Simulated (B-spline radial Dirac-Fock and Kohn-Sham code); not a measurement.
# Ionisation of each subshell: No⁶⁴⁺

System: No⁶⁴⁺ in the configuration [Kr] 4d2; nuclear rms radius 5.8989 fm (A = 259).

Input file task.json (cfg lists n, l and occupation; rrms is the nuclear radius in fm):

```json
{"items": [{
  "Z": 102,
  "q": 64,
  "cfg": [[1, 0, 2], [2, 0, 2], [2, 1, 6], [3, 0, 2], [3, 1, 6], [3, 2, 10], [4, 0, 2], [4, 1, 6], [4, 2, 2]],
  "A": 259,
  "rrms": 5.8989,
  "do": ["binding"]
}]}
```

Launch: `python xray_run.py task.json out`

Level of theory: Dirac-Fock ΔSCF + Breit + QED; a radial finite-basis atomic code. Correlation and solid-state effects are left out. Energies are counted from the vacuum level.

All terms are in eV, carry their sign (relaxation lowers the binding energy) and add up to the binding energy; ⟨r⟩ is the mean radius of the orbital in the initial state.

```tsv
subshell	−ε (Koopmans)	relaxation	Gaunt	retardation	self-energy	vacuum polarisation	binding energy	⟨r⟩ (bohr)
K	154307.5	-73.31	-773.72	76.26	-527.47	155.27	153164.5	0.012
L1	33363.9	-28.67	-102.21	8.54	-93.34	27.05	33175.2	0.048
L2	32405.6	-34.92	-167.07	14.01	-13.77	4.70	32208.6	0.038
L3	25903.2	-27.03	-99.90	24.92	-8.78	-0.74	25791.7	0.050
M1	11517.2	-7.05	-23.45	2.21	-22.55	6.63	11473.0	0.124
M2	11089.3	-8.24	-36.77	2.63	-4.01	1.29	11044.2	0.115
M3	9488.2	-6.08	-21.96	5.69	-2.62	-0.23	9463.0	0.135
M4	8847.8	-8.27	-16.54	1.66	1.19	-0.27	8825.5	0.116
M5	8544.2	-7.45	-12.03	1.83	0.46	-0.25	8526.8	0.121
N1	5434.9	-1.03	-8.00	0.89	-7.47	2.21	5421.5	0.250
N2	5229.1	-1.20	-12.04	0.97	-1.31	0.44	5215.9	0.244
N3	4690.1	-0.88	-7.30	2.08	-0.90	-0.08	4683.0	0.273
N4,5	4354.0	-0.97	-4.37	0.79	0.22	-0.09	4349.5	0.267
```

For the deepest level, K (1s), the Breit terms make up -0.455 % of the binding energy, QED -0.243 % and orbital relaxation -0.048 %.

Spin-orbit splittings: 2p 6416.9 eV, 3p 1581.2 eV, 3d 298.7 eV, 4p 532.9 eV.

Going to the tabulated ground configuration of the next ion removes an electron from N4,5 (4d), computed at 4349.5 eV. NIST lists 4413 ± 24 eV as the ionisation energy of this species (theoretical), +63.46 eV from the computed value. Where a p, d or f shell is open in either ion the computed value averages over both j values and all terms, while the table refers to the lowest levels; that difference holds spin-orbit splitting (largest in heavy or highly charged ions), term energies where several electrons share open shells, and correlation, and it can reach 10 % or more.
